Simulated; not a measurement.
Reactions of C₂H₆Se₂ (`C[Se][Se]C`).

Gas-phase electronic energies from the program, PBE0-D4/def2-TZVP geometries. CBS: MP2 limit from def2 TZ/QZ plus the TZ coupled-cluster correction, frozen cores. This one scheme is used for every species. Double bonds are as drawn, so ΔE can hold a change between cis and trans. Open shells (•) are unrestricted, without spin–orbit coupling. For Ga, Se outer-core shells are correlated without core-valence functions, which leaves a few kJ/mol of doubt a bond. Scalar relativity is left out up to krypton. Each species was taken in one conformer, which may not be the lowest.

**Question.** Order these by ΔE at CCSD(T)/CBS, lowest first. (An estimate is asked.)
A. `C[Se][Se]C` + `C/C=N/C` → `C/N=C\[Se]C` + `C[Se]C`
B. `C[Se][Se]C` + SiH₄ → `C[Se][Se][SiH3]` + CH₄
C. `C[Se][Se]C` + `C[SiH3]` → `C[SiH2][Se][Se]C` + CH₄
D. `C[Se][Se]C` + `C=[C](Cl)[AlH][SiH3]` → `C[Se][Se][SiH3]` + `C=[C](Cl)[AlH][CH3]`
E. `C[Se][Se]C` + `[SiH3]Cl` → `C[Se][SiH2]Cl` + `C[SeH]`
F. `C[Se][Se]C` → `[CH3]`• + `C[Se][Se]`•
G. `C[Se][Se]C` + `C#[C][Ga]([F])[F]` → `C[Se][Ga]([F])[F]` + `C#C[Se]C`

**Answer.** C (-1.22 eV), B (-1.13 eV), D (-1.02 eV), E (-0.45 eV), G (-0.14 eV), A (+0.61 eV), F (+2.62 eV).

Largest T1 diagnostic: 0.018, for `C[Se][Se]`•.

Wall-clock times of runs on species here: PBE0-D4/def2-TZVP vibrational analysis (16 runs), 1.7 s to 3 min each. They ran on 2 to 4 threads of various Arm Neoverse and Intel Xeon processors (where recorded), plus one NVIDIA H100 GPU for one of the runs. Some shared hosts and GPUs; development build.
